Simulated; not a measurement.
Charge is removed step by step from the 6p down level of the berkelium ion Bk+, starting from [Hg] 5f9 6p(up 3, down 3) 7s1. Calculated with a radial shooting solver on a logarithmic mesh with Libxc functionals: scalar-relativistic Kohn-Sham, r2SCAN, spin-polarised, spherical densities, finite nucleus; open shells are filled with parallel spins first (spin-orbit coupling, left out, can overturn this in heavy ions); meta-GGA in the generalised Kohn-Sham scheme; Fermi nuclear charge, rms radius 5.82 fm (estimated from 0.836 A^(1/3) + 0.57 fm).

removed (e) = 0: E - E(0) (eV) 0.000; eigenvalue (eV) -29.752; E minus straight line (eV) 0.000
removed (e) = 0.25: E - E(0) (eV) 7.738; eigenvalue (eV) -32.261; E minus straight line (eV) -0.961
removed (e) = 0.5: E - E(0) (eV) 16.110; eigenvalue (eV) -34.820; E minus straight line (eV) -1.288
removed (e) = 0.75: E - E(0) (eV) 25.127; eigenvalue (eV) -37.418; E minus straight line (eV) -0.971
removed (e) = 1: E - E(0) (eV) 34.796; eigenvalue (eV) -40.047; E minus straight line (eV) 0.000

Removing the whole electron costs 34.796 eV by Delta-SCF, against 29.752 eV from minus the eigenvalue at the starting occupation. Slater's transition state (half an electron removed) gives 34.820 eV. Integrating minus the eigenvalue over the occupation (Janak's theorem) gives 34.846 eV. In this scalar-relativistic scheme the density is built from large components alone, so the theorem holds only approximately. The mean slope of the eigenvalue, de/dn, is 10.3 eV per electron.

Cost: 5 timed runs behind this took 0.26 to 0.28 s of wall time each (median 0.27 s), on one thread (processor not recorded).
